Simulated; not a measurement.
Molecular dynamics of C3H11FSi

The input (input.yaml):

```yaml
crystal:
  periodic: [false, false, false]
  atoms:
    - { symbol: Si, position_ang: [0.605994, 0.153712, -0.184995] }
    - { symbol: F, position_ang: [1.638431, -1.249947, 0.773616] }
    - { symbol: C, position_ang: [0.3155, -1.111195, -1.532777] }
    - { symbol: C, position_ang: [-0.659986, 1.51861, -0.552235] }
    - { symbol: H, position_ang: [1.860783, 0.923709, -0.140725] }
    - { symbol: H, position_ang: [0.687481, -0.859038, 1.352126] }
    - { symbol: C, position_ang: [-0.404173, -0.203226, 1.706532] }
    - { symbol: H, position_ang: [1.215677, -1.678814, -1.74281] }
    - { symbol: H, position_ang: [-0.03682, -0.638512, -2.446529] }
    - { symbol: H, position_ang: [-0.447801, -1.822111, -1.219317] }
    - { symbol: H, position_ang: [-0.655401, 2.319933, 0.183562] }
    - { symbol: H, position_ang: [-0.393335, 1.964, -1.511997] }
    - { symbol: H, position_ang: [-1.680159, 1.149115, -0.640015] }
    - { symbol: H, position_ang: [-1.383692, -0.399059, 1.286677] }
    - { symbol: H, position_ang: [-0.307213, -0.871644, 2.567626] }
    - { symbol: H, position_ang: [-0.355188, 0.804467, 2.101161] }
basis:
  gaussian: { orbitals: "6-31G*" }
hamiltonian:
  xc: { name: BHLYP }
md:
  timestep: 0.5
  n_steps: 200
  ensemble: nve
  temperature: 300.0
  initial_velocities: maxwell_boltzmann
  seed: 3739
```

Run as:

```bash
$ dft run input.yaml --threads 2 --pin off --max-ram 3072MiB --backend cpu --events-out ev --progress --plain --runs-dir out
```

It starts at the highest image of a converged band. Of that band: Neighbouring images differ by up to 2.7 eV, so the band resolves the path poorly. A vibrational analysis at the climbing image gives one clearly imaginary mode, 1220i cm⁻¹: a first-order saddle point.

Output, in part (one step line in 7, the closing report, with atoms numbered from 0):

```
md step     0: t =     0.00 fs  T =   300.0 K  F+E_penalty+E_count = -13880.00660939 eV  E_kin = 0.542892 eV  conserved = -13879.46371739 eV  (26 SCF iters)
md step     7: t =     3.50 fs  T =   137.7 K  F+E_penalty+E_count = -13879.70855760 eV  E_kin = 0.249139 eV  conserved = -13879.45941886 eV  (24 SCF iters)
md step    14: t =     7.00 fs  T =   125.6 K  F+E_penalty+E_count = -13879.68670123 eV  E_kin = 0.227258 eV  conserved = -13879.45944279 eV  (30 SCF iters)
md step    21: t =    10.50 fs  T =   285.9 K  F+E_penalty+E_count = -13879.98119870 eV  E_kin = 0.517372 eV  conserved = -13879.46382655 eV  (29 SCF iters)
md step    28: t =    14.00 fs  T =   242.9 K  F+E_penalty+E_count = -13879.89956968 eV  E_kin = 0.439597 eV  conserved = -13879.45997235 eV  (30 SCF iters)
md step    35: t =    17.50 fs  T =   345.9 K  F+E_penalty+E_count = -13880.08543635 eV  E_kin = 0.625991 eV  conserved = -13879.45944504 eV  (30 SCF iters)
md step    42: t =    21.00 fs  T =   651.2 K  F+E_penalty+E_count = -13880.64135925 eV  E_kin = 1.178349 eV  conserved = -13879.46300986 eV  (29 SCF iters)
md step    49: t =    24.50 fs  T =   802.1 K  F+E_penalty+E_count = -13880.91079677 eV  E_kin = 1.451430 eV  conserved = -13879.45936694 eV  (29 SCF iters)
md step    56: t =    28.00 fs  T =  1040.3 K  F+E_penalty+E_count = -13881.34251533 eV  E_kin = 1.882595 eV  conserved = -13879.45992058 eV  (29 SCF iters)
md step    63: t =    31.50 fs  T =  1366.4 K  F+E_penalty+E_count = -13881.93639039 eV  E_kin = 2.472715 eV  conserved = -13879.46367506 eV  (29 SCF iters)
md step    70: t =    35.00 fs  T =  1424.6 K  F+E_penalty+E_count = -13882.03872538 eV  E_kin = 2.578056 eV  conserved = -13879.46066980 eV  (29 SCF iters)
md step    77: t =    38.50 fs  T =  1478.1 K  F+E_penalty+E_count = -13882.13450313 eV  E_kin = 2.674913 eV  conserved = -13879.45958968 eV  (29 SCF iters)
md step    84: t =    42.00 fs  T =  1792.6 K  F+E_penalty+E_count = -13882.70684189 eV  E_kin = 3.243910 eV  conserved = -13879.46293213 eV  (28 SCF iters)
md step    91: t =    45.50 fs  T =  1943.7 K  F+E_penalty+E_count = -13882.97872113 eV  E_kin = 3.517444 eV  conserved = -13879.46127738 eV  (29 SCF iters)
md step    98: t =    49.00 fs  T =  1945.0 K  F+E_penalty+E_count = -13882.98020757 eV  E_kin = 3.519767 eV  conserved = -13879.46044038 eV  (29 SCF iters)
md step   105: t =    52.50 fs  T =  1960.0 K  F+E_penalty+E_count = -13883.00921774 eV  E_kin = 3.546960 eV  conserved = -13879.46225735 eV  (29 SCF iters)
md step   112: t =    56.00 fs  T =  1903.5 K  F+E_penalty+E_count = -13882.90570934 eV  E_kin = 3.444637 eV  conserved = -13879.46107269 eV  (26 SCF iters)
md step   119: t =    59.50 fs  T =  1935.6 K  F+E_penalty+E_count = -13882.96355077 eV  E_kin = 3.502784 eV  conserved = -13879.46076650 eV  (29 SCF iters)
md step   126: t =    63.00 fs  T =  2012.5 K  F+E_penalty+E_count = -13883.10380647 eV  E_kin = 3.641842 eV  conserved = -13879.46196457 eV  (30 SCF iters)
md step   133: t =    66.50 fs  T =  1959.8 K  F+E_penalty+E_count = -13883.00781985 eV  E_kin = 3.546608 eV  conserved = -13879.46121195 eV  (29 SCF iters)
md step   140: t =    70.00 fs  T =  1923.8 K  F+E_penalty+E_count = -13882.94278041 eV  E_kin = 3.481315 eV  conserved = -13879.46146535 eV  (29 SCF iters)
md step   147: t =    73.50 fs  T =  1828.4 K  F+E_penalty+E_count = -13882.77059590 eV  E_kin = 3.308754 eV  conserved = -13879.46184168 eV  (29 SCF iters)
md step   154: t =    77.00 fs  T =  1657.1 K  F+E_penalty+E_count = -13882.45999028 eV  E_kin = 2.998771 eV  conserved = -13879.46121968 eV  (29 SCF iters)
md step   161: t =    80.50 fs  T =  1645.9 K  F+E_penalty+E_count = -13882.44001809 eV  E_kin = 2.978516 eV  conserved = -13879.46150222 eV  (29 SCF iters)
md step   168: t =    84.00 fs  T =  1703.0 K  F+E_penalty+E_count = -13882.54346727 eV  E_kin = 3.081852 eV  conserved = -13879.46161522 eV  (29 SCF iters)
md step   175: t =    87.50 fs  T =  1656.6 K  F+E_penalty+E_count = -13882.45903311 eV  E_kin = 2.997939 eV  conserved = -13879.46109435 eV  (29 SCF iters)
md step   182: t =    91.00 fs  T =  1697.0 K  F+E_penalty+E_count = -13882.53309561 eV  E_kin = 3.070997 eV  conserved = -13879.46209828 eV  (29 SCF iters)
md step   189: t =    94.50 fs  T =  1706.1 K  F+E_penalty+E_count = -13882.54877046 eV  E_kin = 3.087393 eV  conserved = -13879.46137726 eV  (29 SCF iters)
md step   196: t =    98.00 fs  T =  1690.1 K  F+E_penalty+E_count = -13882.51977562 eV  E_kin = 3.058413 eV  conserved = -13879.46136245 eV  (29 SCF iters)
md step   200: t =   100.00 fs  T =  1693.9 K  F+E_penalty+E_count = -13882.52530725 eV  E_kin = 3.065293 eV  conserved = -13879.46001409 eV  (26 SCF iters)
Total energy: -13882.52550392 eV, -510.1734023554 hartree
Atom 0 at     1.167057    -0.023586    -1.176215 Å, force     1.580736     0.057508     2.440805 eV/Å
Atom 1 at     1.780677    -0.596462     0.373554 Å, force    -0.336112     0.007611    -3.461483 eV/Å
Atom 2 at     0.531989    -1.227252    -2.389894 Å, force    -0.571523    -2.389237    -0.310504 eV/Å
Atom 3 at     0.134699     1.107056    -0.230171 Å, force    -2.036122     1.355413     0.767267 eV/Å
Atom 4 at     2.195240     0.682269    -1.981648 Å, force     0.257257    -0.121369     0.444607 eV/Å
Atom 5 at    -2.594472    -0.583039     5.532060 Å, force    -0.187523     0.787810    -1.114105 eV/Å
Atom 6 at    -2.505528    -0.154746     4.494415 Å, force    -2.507383    -2.973629     0.813632 eV/Å
Atom 7 at     1.406589    -1.837744    -2.684558 Å, force    -0.421087     0.210652     0.056622 eV/Å
Atom 8 at     0.149187    -0.806115    -3.325181 Å, force     0.208453     0.402908     0.387063 eV/Å
Atom 9 at    -0.243417    -1.962016    -2.062252 Å, force     0.655916     0.723363    -0.019049 eV/Å
Atom 10 at     0.871876     1.700401     0.328597 Å, force    -0.468407    -0.212063     0.024700 eV/Å
Atom 11 at    -0.653292     1.802603    -0.590545 Å, force     0.796394    -0.571715    -0.264647 eV/Å
Atom 12 at    -0.382542     0.432922     0.475785 Å, force     0.334112     0.537049    -0.063863 eV/Å
Atom 13 at    -2.997112    -0.875586     3.791833 Å, force     0.874128     0.295456     0.646430 eV/Å
Atom 14 at    -3.065971     0.716367     4.329544 Å, force    -0.437246     1.512548     0.406751 eV/Å
Atom 15 at    -1.504900    -0.045571     4.289824 Å, force     2.258409     0.377692    -0.754227 eV/Å
Dipole moment:    -0.266856     0.010130    -0.442644 e Å
```

The run went to its last step. The conserved energy stayed within 0.36 meV per atom of its start (net change 0.23 meV per atom), so the integration is sound. The kinetic energy rose, since the run started high on the potential surface and went downhill. It ends in pieces (C2H7FSi + CH4), so much of that is their flight and rotation, not heat. A run of 0.1 ps of so small a system gives no equilibrium averages. The orbitals stay closed-shell, which can raise the energy where a bond breaks towards radicals; this wasn't checked here.

Between its relaxed ends the band would form Si1–C7, F2–H6 and break Si1–F2, H6–C7. These pairs go: Si1–C7 2.17 → 6.76 Å, F2–H6 1.18 → 6.76 Å, Si1–F2 1.99 → 1.76 Å, H6–C7 1.32 → 1.13 Å. In the last frame they stand as before the step (other bonds may differ from the relaxed reactants and products). It ends as C2H7FSi + CH4. Pairs count as bonded within 1.25 times the sum of covalent radii (0.12 Å more for H–H).

Last frame:

```xyz
16
Properties=species:S:1:pos:R:3
Si 1.167 -0.024 -1.176
F 1.781 -0.597 0.374
C 0.532 -1.227 -2.390
C 0.135 1.107 -0.230
H 2.195 0.682 -1.982
H -2.595 -0.583 5.532
C -2.506 -0.155 4.494
H 1.407 -1.838 -2.685
H 0.149 -0.806 -3.325
H -0.243 -1.962 -2.062
H 0.872 1.700 0.329
H -0.653 1.803 -0.591
H -0.383 0.433 0.476
H -2.997 -0.876 3.792
H -3.066 0.716 4.330
H -1.505 -0.046 4.290
```

Time of the run: 7.9 min on 2 threads of Intel(R) Xeon(R) Platinum 8488C (Sapphire Rapids), on a shared host, peak memory 0.25 GiB.
